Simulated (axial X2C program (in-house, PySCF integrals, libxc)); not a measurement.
A run on SgN⁻ that gave no curve

A calculation with an axial X2C code built on PySCF integrals was to scan the bond of SgN⁻, spin-free and two-component.

Input:
```json
{"zs": [106, 7], "q": -1, "bas": ["dyall-acv3z", "dyall-av3z"], "levels": ["PBE0", "HF", "LDA"], "cc": true, "r0": 1.88, "thr": -1.0, "nmax": 90, "npts": 10, "nst": 2, "ntry": 6}
```
```bash
python so2c.py task.json out
```

Keys: zs atomic numbers; q charge; bas basis sets; levels methods; cc coupled cluster on or off; r0 starting distance in Å; thr threshold in hartree for freezing inner shells (an s shell follows its p shell); nmax most natural virtual spinors; npts points on the curve; nst determinants followed; ntry starts of the search. HF also brings MP2.

Outcome:

It hit its time limit before the bond scan began.
